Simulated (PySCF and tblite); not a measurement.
Values are calculated unless marked as measured or tabulated.
Stationary points of C8H10Si at GFN2-xTB, in Å:

Structure A

```
 1 Si    2.770   -0.119    0.604
 2 C     1.066    0.216   -0.137
 3 C     0.404    1.352    0.084
 4 C    -0.906    1.709   -0.468
 5 C    -2.031    1.032   -0.263
 6 C    -2.155   -0.196    0.527
 7 C    -1.503   -1.330    0.294
 8 C    -0.559   -1.545   -0.806
 9 C     0.548   -0.844   -1.013
10 H     3.173    1.028    1.417
11 H     3.737   -0.325   -0.480
12 H     2.708   -1.332    1.423
13 H     0.862    2.130    0.686
14 H    -0.937    2.648   -1.010
15 H    -2.968    1.425   -0.642
16 H    -2.896   -0.155    1.317
17 H    -1.719   -2.206    0.895
18 H    -0.803   -2.375   -1.460
19 H     1.200   -1.104   -1.841
```

Structure B

```
 1 Si    3.045    0.174    0.148
 2 C     1.150    0.138    0.068
 3 C     0.502    1.301    0.228
 4 C    -0.890    1.749    0.245
 5 C    -2.085    1.169    0.105
 6 C    -2.545   -0.196   -0.132
 7 C    -1.933   -1.371   -0.296
 8 C    -0.540   -1.813   -0.312
 9 C     0.651   -1.226   -0.171
10 H     3.514    1.539    0.385
11 H     3.584   -0.330   -1.119
12 H     3.490   -0.707    1.233
13 H     1.156    2.154    0.391
14 H    -0.937    2.821    0.415
15 H    -2.926    1.851    0.181
16 H    -3.628   -0.238   -0.181
17 H    -2.603   -2.209   -0.457
18 H    -0.488   -2.884   -0.481
19 H     1.484   -1.920   -0.249
```

Level: PBE0/pcSseg-1 + D3(BJ) on GFN2-xTB stationary points, with GFN2-xTB thermal terms.

**Question.** Which structure is a saddle point, and along which motion?

**Answer.** B: one imaginary mode (131i cm⁻¹ at GFN2-xTB, mostly on C9, C7, C6), along the inversion of the 8-membered ring (2–3–4–5–6–7–8–9).

**Question.** Give their symmetry and energies above the lowest.

**Answer.** A C1, 0.0 kcal/mol; B Cs, 14.1 kcal/mol.

Run time: the run behind this (19 atoms in its input) needed 89 s (wall time) on one thread of Intel Xeon Platinum 8581C, with a peak memory of 0.97 GiB. The host was shared, so the time is rough.
